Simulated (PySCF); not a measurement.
Species: C8H7 (doublet state).
Geometry (GFN2-xTB, Å), atoms numbered from 1 in this order:
```
atom  x, y, z in Å
C1    -2.5522    0.5168   -1.8321
C2    -1.8622    0.0890   -0.9303
C3    -1.0726   -0.3648    0.0850
C4    -1.0411   -1.4779    0.9568
C5     0.1212   -1.0910    1.5624
C6     0.2418    0.1542    0.6945
C7     1.3930    0.1757   -0.2474
C8     2.1647    1.2278   -0.4561
H9    -3.1525    0.8713   -2.6153
H10   -1.7057   -2.3139    1.0829
H11    0.7587   -1.4950    2.3230
H12    0.1470    1.1029    1.2269
H13    1.5657   -0.7498   -0.7820
H14    2.0063    2.1583    0.0645
H15    2.9835    1.2044   -1.1548
```

The hyperfine couplings belong to this conformer and change with its torsions.

As a line formula: `C1=C[C@H]([C]1C#C)C=C` [radical].

The calculation used UKS B3LYP, pcH-1 on C H, non-relativistic, mean-field spin-orbit, GIAO in PySCF 2.14.0. Geometry: GFN2-xTB, one conformer, isolated molecule. A GFN2-xTB geometry isn't a minimum of the functional, and hyperfine couplings can be far from their values at a DFT geometry. No stability test was run, so a lower SCF solution isn't excluded. ⟨S²⟩ is 0.783 where a pure state has 0.75.

The largest Mulliken spin populations are on C3 (+0.56), C5 (+0.51), C1 (+0.42) and C4 (-0.22). Three atoms exceed +0.15. The positive populations add up to 1.54 and the negative ones to -0.54, together 2S = 1. The angles at C3 add up to 359.9°, so it is planar.

(1) McConnell's relation a(H) = Q·ρ ties the coupling of a proton on a planar π carbon to the spin population of that carbon. What Q do the computed values give?

Results:

(1) 
| H | C | ρ(C) | a(H) (G) | a/ρ (G) |
| --- | --- | --- | --- | --- |
| H10 | C4 | -0.225 | +3.30 | -14.7 |
| H11 | C5 | +0.513 | -12.39 | -24.2 |

A least-squares line through the origin gives Q = -22.6 G with Mulliken populations. In McConnell's picture π spin on carbon polarises the C–H bond and leaves opposite spin at the proton, which makes Q negative, as found here. Where ρ is negative the coupling is positive.

Couplings in gauss use g_iso = 2.0026.

The PySCF run behind this (15 atoms in its input) took 63 s of wall time on one thread of Arm Neoverse V1, with a peak memory of 0.97 GiB. The host was shared, so the time is rough.
